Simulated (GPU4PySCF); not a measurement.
Ga2(mu-OMe)2(Me)4 (C₆H₁₈Ga₂O₂), SMILES C[O][Ga]([CH3])[CH3].C[O][Ga]([CH3])[CH3] (of the two monomers; the molecule is their bridged dimer), neutral, multiplicity 1.

Geometry: ωB97X-D3(BJ)/def2-TZVP. The isomer is the one that the SMILES or the coordinates give; other isomers of the formula were not compared. Other conformers were not sampled.

Method: TDDFT-PBE0/def2-SVPD run with GPU4PySCF.

Vertical excitations. The molecule is in vacuum.

Give excitation energies, oscillator strengths and character. (The exact figures need the calculation; the answer reports its results.)


```json
[
 {"state": "S1", "energy (eV)": "6.17", "λ (nm)": "201", "f": "0.102", "main pairs": "HOMO→LUMO 97 %"},
 {"state": "S2", "energy (eV)": "6.48", "λ (nm)": "191", "f": "0.000", "main pairs": "HOMO→LUMO+2 93 %"},
 {"state": "S3", "energy (eV)": "6.51", "λ (nm)": "191", "f": "0.000", "main pairs": "HOMO−1→LUMO 53 %, HOMO→LUMO+1 45 %"},
 {"state": "S4", "energy (eV)": "6.84", "λ (nm)": "181", "f": "0.000", "main pairs": "HOMO→LUMO+1 54 %, HOMO−1→LUMO 45 %"},
 {"state": "S5", "energy (eV)": "6.94", "λ (nm)": "179", "f": "0.000", "main pairs": "HOMO−1→LUMO+2 84 %"},
 {"state": "S6", "energy (eV)": "7.05", "λ (nm)": "176", "f": "0.033", "main pairs": "HOMO−2→LUMO 93 %"},
 {"state": "S7", "energy (eV)": "7.08", "λ (nm)": "175", "f": "0.000", "main pairs": "HOMO→LUMO+3 94 %"},
 {"state": "S8", "energy (eV)": "7.14", "λ (nm)": "174", "f": "0.072", "main pairs": "HOMO−1→LUMO+1 90 %"},
 {"state": "S9", "energy (eV)": "7.38", "λ (nm)": "168", "f": "0.000", "main pairs": "HOMO−2→LUMO+2 92 %"},
 {"state": "S10", "energy (eV)": "7.45", "λ (nm)": "166", "f": "0.059", "main pairs": "HOMO→LUMO+4 86 %"},
 {"state": "S11", "energy (eV)": "7.52", "λ (nm)": "165", "f": "0.000", "main pairs": "HOMO−3→LUMO 58 %, HOMO−2→LUMO+1 31 %"},
 {"state": "S12", "energy (eV)": "7.57", "λ (nm)": "164", "f": "0.019", "main pairs": "HOMO−1→LUMO+3 76 %"},
 {"state": "T1", "energy (eV)": "5.99", "λ (nm)": "207", "f": "0", "main pairs": "HOMO→LUMO 89 %"},
 {"state": "T2", "energy (eV)": "6.26", "λ (nm)": "198", "f": "0", "main pairs": "HOMO−1→LUMO 54 %, HOMO→LUMO+1 40 %"},
 {"state": "T3", "energy (eV)": "6.33", "λ (nm)": "196", "f": "0", "main pairs": "HOMO→LUMO+2 88 %"},
 {"state": "T4", "energy (eV)": "6.76", "λ (nm)": "183", "f": "0", "main pairs": "HOMO−1→LUMO+2 79 %"}
]
```
Triplets are in the Tamm–Dancoff approximation, which puts them higher than full response would, so one can lie above its singlet here.
